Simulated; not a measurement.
Species: the titanium ion Ti7+. Configuration: [Ne] 3s1 3p(1/2: 2, 3/2: 2) (not the ground configuration). Method: Dirac Kohn-Sham, relativistic LDA (MacDonald-Vosko exchange, VWN5 correlation), spin-unpolarised, spherical densities, finite nucleus; Fermi nuclear charge, rms radius 3.5921 fm; computed with a radial shooting solver on a logarithmic mesh with Libxc functionals.

Radial electron density D(r) = 4 pi r^2 rho(r):

```
   r/bohr * D(r) (the largest magnitude, 27.6, reaches the edge; | marks zero)
  0.00229 |*
 0.002562 |*
 0.002888 |*
  0.00323 | *
 0.003613 | *
 0.004074 |  *
 0.004557 |  *
 0.005097 |   *
 0.005747 |    *
 0.006428 |     *
  0.00719 |      *
 0.008042 |       *
 0.009067 |         *
  0.01014 |           *
  0.01134 |             *
  0.01279 |                *
  0.01431 |                   *
    0.016 |                      *
  0.01804 |                          *
  0.02018 |                              *
  0.02257 |                                 *
  0.02545 |                                      *
  0.02846 |                                         *
  0.03184 |                                             *
   0.0359 |                                                *
  0.04015 |                                                  *
  0.04491 |                                                   *
  0.05063 |                                                   *
  0.05664 |                                                  *
  0.06335 |                                                *
  0.07142 |                                             *
  0.07989 |                                           *
  0.08936 |                                        *
  0.09995 |                                      *
   0.1127 |                                      *
    0.126 |                                       *
    0.141 |                                          *
    0.159 |                                              *
   0.1778 |                                                 *
   0.1989 |                                                     *
   0.2242 |                                                      *
   0.2508 |                                                     *
   0.2805 |                                                 *
   0.3163 |                                          *
   0.3538 |                                   *
   0.3957 |                           *
   0.4461 |                    *
    0.499 |               *
   0.5582 |            *
   0.6293 |            *
   0.7039 |            *
   0.7873 |             *
   0.8877 |            *
   0.9929 |           *
    1.111 |        *
    1.242 |     *
    1.401 |   *
    1.567 | *
    1.752 |*
    1.976 *
     2.21 *
    2.472 *
    2.787 *
    3.117 *
```

D(r) has 3 maxima, at r = 0.0483, 0.226, 0.787 bohr, and minima at 0.110, 0.619 bohr, inside which lie 2.15, 10.54 electrons.

The run behind this took 0.05 s (wall time) on one thread (processor not recorded).
